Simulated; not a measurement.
Values are calculated unless marked as measured or tabulated.
All-electron atom: Mn2+ in [Ar] 3d5. Code: a radial shooting solver on a logarithmic mesh with Libxc functionals. Model: scalar-relativistic Kohn-Sham, r2SCAN, spin-unpolarised, spherical densities, finite nucleus; meta-GGA in the generalised Kohn-Sham scheme; Fermi nuclear charge, rms radius 3.7057 fm.

Unscreened Slater integrals over Kohn-Sham orbitals (cm^-1). Empty in this configuration: 4s.

integral,value
"F0(3d,3d)",178280
"F2(3d,3d)",81660
"F4(3d,3d)",50646
"F0(3d,3p)",196120
"F2(3d,3p)",92031
"G1(3d,3p)",114430
"G3(3d,3p)",68975
"F0(3d,3s)",201010
"G2(3d,3s)",86592
"F0(3d,2p)",251750
"F2(3d,2p)",44619
"G1(3d,2p)",31872
"G3(3d,2p)",18054
"F0(3d,4s)",94094
"G2(3d,4s)",13048
"F0(3p,3p)",219330
"F2(3p,3p)",109930
"F0(3p,3s)",225380
"G1(3p,3s)",149640
"F0(3p,2p)",298360
"F2(3p,2p)",58011
"G0(3p,2p)",22500
"G2(3p,2p)",23462
"F0(3p,4s)",96685
"G1(3p,4s)",6460.1
"F0(3s,3s)",232030
"F0(3s,2p)",308790
"G1(3s,2p)",24869
"F0(3s,4s)",97204
"G0(3s,4s)",4581.9
"F0(2p,2p)",812270
"F2(2p,2p)",382230
"F0(2p,4s)",104170
"G1(2p,4s)",2362.2
"F0(4s,4s)",75717

Derived for the open shells (J is the average intra-shell exchange parameter used in DFT+U). 3d: Racah B = F2/49 - 5 F4/441 = 1092 cm^-1, C = 35 F4/441 = 4019 cm^-1, C/B = 3.68, F4/F2 = 0.620, J = (F2 + F4)/14 = 9450 cm^-1.

Time and hardware: the calculation behind this needed 0.07 s on one thread (processor not recorded).
